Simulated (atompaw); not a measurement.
## Plane-wave convergence, PAW (atompaw) potential for Co

```
Element                 : cobalt (Co)
Generator               : atompaw 4.2.0.5
Type                    : PAW
Functional              : LDA (PW92)
Relativity              : scalar-relativistic
Frozen core             : [Ar]
Valence charge          : 9
Reference configuration : 3d6 4s0 4p0 (charge +3)
Partial waves           : 4s (bound, empty): rc 1.45 bohr; 4s channel at -1.65 Ry: rc 1.45 bohr; 4p (bound, empty): rc 2.25 bohr; 4p channel at -0.5 Ry: rc 2.25 bohr; 3d (bound): rc 1.15 bohr; 3d channel at -2.9 Ry: rc 1.15 bohr
Local potential         : ultrasoft scheme with l = 3 at 0 Ry, radius 2.05 bohr
Core correction         : smooth core density matched at 1.60 bohr
Augmentation charge     : sinc compensation charge, radius 1.95 bohr; PAW radius 2.25 bohr; waves and projectors: custom rrkj vanderbiltortho
```

The pseudo-atom Hamiltonian at the reference potential is diagonalised in spherical Bessel functions j_l(qr) that vanish at 20 bohr, with q² up to the cutoff. All-electron valence levels (Ry): 4s -2.3853, 4p -1.8181, 3d -3.3428.

Q: How do the lowest levels (Ry) of each channel move with the cutoff, and are there ghosts?

A:

| cutoff (Ry) | s #1 | s #2 | p #1 | d #1 | d #2 | f #1 | f #2 | Σ f·Δε (mRy) |
| --- | --- | --- | --- | --- | --- | --- | --- | --- |
| 8 | -3.6543 | -1.2585 | -1.8180 | -1.4127 | -0.6773 | -0.6146 | -0.3850 | 11580.7 |
| 12 | -3.6830 | -1.2619 | -1.8180 | -1.5788 | -0.7314 | -0.6170 | -0.3868 | 10584.2 |
| 18 | -4.1654 | -1.3538 | -1.8181 | -1.8821 | -0.8167 | -0.6180 | -0.3875 | 8764.6 |
| 30 | -9.0524 | -2.2351 | -1.8182 | -2.5117 | -0.9461 | -0.6181 | -0.3876 | 4987.1 |
| 40 | -10.3776 | -2.3743 | -1.8182 | -3.0074 | -1.0175 | -0.6181 | -0.3876 | 2013.1 |
| 50 | -10.4307 | -2.3845 | -1.8182 | -3.2360 | -1.0444 | -0.6181 | -0.3876 | 641.2 |
| 60 | -10.4352 | -2.3847 | -1.8182 | -3.3119 | -1.0528 | -0.6181 | -0.3876 | 185.8 |
| 80 | -10.4471 | -2.3852 | -1.8182 | -3.3409 | -1.0561 | -0.6181 | -0.3876 | 11.5 |
| 110 | -10.4484 | -2.3853 | -1.8182 | -3.3420 | -1.0562 | -0.6181 | -0.3876 | 5.1 |
| 140 | -10.4491 | -2.3854 | -1.8182 | -3.3427 | -1.0563 | -0.6181 | -0.3876 | 0.8 |
| 180 | -10.4494 | -2.3854 | -1.8182 | -3.3428 | -1.0563 | -0.6181 | -0.3876 | 0.5 |
| 400 | -10.4495 | -2.3854 | -1.8182 | -3.3429 | -1.0563 | -0.6181 | -0.3876 | 0.0 |

Result: ghost state, extra bound levels that the all-electron valence spectrum of the same l lacks: s at -142.2 eV (a true bound ghost makes a file unfit for plane-wave use); 10 mRy is reached at 90 Ry and 1 mRy at 140 Ry.

The atompaw run behind this took 1.5 s (wall time) on one thread (processor not recorded).
